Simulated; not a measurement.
Fe4+, configuration [Ne] 3p6 3d6 (not the ground configuration). All-electron calculation, Dirac Kohn-Sham, PBE, spin-unpolarised, spherical densities, point nucleus; open shells fill j = l - 1/2 first. Program: a radial shooting solver on a logarithmic mesh with Libxc functionals.

Normalised radial functions P(r) = r R(r) (large component), r in bohr:

```
   r/bohr * 2s1/2, o 3s1/2, + 3d3/2 (the largest magnitude, 1.95, reaches the edge; | marks zero, & curves that meet)
 0.005521                             + o  *
 0.008171                             +  o   *
  0.01209                             +   o     *
   0.0179                             +    o      *
  0.02649                             +    o        *
   0.0392                             +    o       *
  0.05801                             +  o    *
  0.08585                          *o |+
   0.1271            *         o      | +
    0.188  *                 o        |   +
   0.2783   *                     o   |       +
   0.4118              *              |      o    +
   0.6095                        *    |             +  o
    0.902                            *|            + o
    1.335                             *      o +
    1.976                             *o  +
    2.924                             &+
    4.327                             &
    6.404                             &
```

2s1/2: eigenvalue -885.01 eV, 1 radial node at r = 0.0787 bohr, <r> = 0.266 bohr, 90 % of the charge inside 0.413 bohr. 3s1/2 (empty): eigenvalue -154.67 eV, 2 radial nodes at r = 0.0762, 0.327 bohr, <r> = 0.793 bohr, 90 % of the charge inside 1.18 bohr. 3d3/2: eigenvalue -65.433 eV, 0 radial nodes, <r> = 0.909 bohr, 90 % of the charge inside 1.49 bohr.

The calculation behind this took 0.1 s on one thread (processor not recorded).
